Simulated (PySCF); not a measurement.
Geometries of 4 isomers of C4H8OSi, from PBE0-D3(BJ)/def2-SVP geometry optimisation, gas phase (PySCF 2.14.0). One conformer each, no zero-point energy, no frequencies.

Problem. Which isomer lies lowest at this level?
A.
```xyz
14
angstrom
O      0.736    1.901    1.722
C      0.741    0.998    0.939
C      1.767    0.462   -0.054
C      0.841   -0.754   -0.287
C     -0.261   -0.097    0.593
Si    -1.797    0.523   -0.325
H      2.763    0.269    0.374
H      1.890    1.125   -0.925
H      0.570   -0.945   -1.335
H      1.231   -1.687    0.142
H     -0.598   -0.670    1.474
H     -2.639    1.370    0.568
H     -2.593   -0.647   -0.806
H     -1.360    1.324   -1.510
```
B.
```xyz
14
angstrom
C      2.250    1.048   -0.157
C      1.707   -0.143    0.115
C      0.276   -0.431    0.019
C     -0.233   -1.646    0.299
O     -0.471    0.628   -0.372
Si    -2.133    0.665   -0.615
H      1.623    1.885   -0.472
H      3.327    1.213   -0.070
H      2.334   -0.982    0.431
H     -1.301   -1.869    0.231
H      0.431   -2.453    0.609
H     -2.855    0.349    0.653
H     -2.427    2.053   -1.054
H     -2.528   -0.318   -1.667
```
C.
```xyz
14
angstrom
C     -1.897   -1.043    0.012
O     -1.712    0.242    0.527
C     -0.653    0.916   -0.062
C      0.104    1.867    0.748
C      0.746    0.752    0.488
Si     2.204   -0.370    0.675
H     -2.084   -1.032   -1.080
H     -1.020   -1.694    0.199
H     -2.772   -1.485    0.509
H     -0.799    1.067   -1.147
H      0.097    2.831    1.252
H      2.675   -0.790   -0.679
H      1.788   -1.587    1.434
H      3.316    0.314    1.399
```
D.
```xyz
14
angstrom
C      1.804    1.660    0.015
C      0.880    0.857    0.907
C      1.198   -0.583    1.313
C      0.237   -0.406    0.460
O     -0.703   -0.921   -0.319
Si    -1.575    0.045   -1.404
H      2.571    2.184    0.608
H      2.321    1.009   -0.707
H      1.251    2.428   -0.552
H      0.338    1.487    1.637
H      1.842   -1.203    1.928
H     -2.225    1.172   -0.675
H     -2.587   -0.865   -1.997
H     -0.659    0.581   -2.451
```

Solution. B. That is `C=CC(=C)O[SiH3]`, 2.8 kcal/mol below the next.

| SMILES | atoms numbered as above | E (Eh) | relative (kcal/mol) | relative (kJ/mol) | dipole (D) |
| --- | --- | --- | --- | --- | --- |
| C=CC(=C)O[SiH3] | [CH2:1]=[CH:2][C:3](=[CH2:4])[O:5][SiH3:6] | -521.28718 | 0.0 | 0.0 | 0.48 |
| O=C1CC[C@@H]1[SiH3] | [O:1]=[C:2]1[CH2:3][CH2:4][C@@H:5]1[SiH3:6] | -521.28279 | 2.8 | 11.5 | 2.70 |
| C[C@@H]1C=C1O[SiH3] | [CH3:1][C@@H:2]1[CH:3]=[C:4]1[O:5][SiH3:6] | -521.23805 | 30.8 | 129.0 | 1.14 |
| CO[C@H]1C=C1[SiH3] | [CH3:1][O:2][C@H:3]1[CH:4]=[C:5]1[SiH3:6] | -521.20269 | 53.0 | 221.8 | 0.84 |

As drawn, the lowest has an Si–O bond, which the highest lacks; the highest has a three-membered ring and an Si–C bond, which the lowest lacks.

Cost: 4 timed runs behind this (PBE0-D3(BJ)/def2-SVP geometry optimisation; inputs of 14 atoms) took 38 to 84 s of wall time each, on one thread of Arm Neoverse N1 or Arm Neoverse V1. The hosts were shared with other jobs.
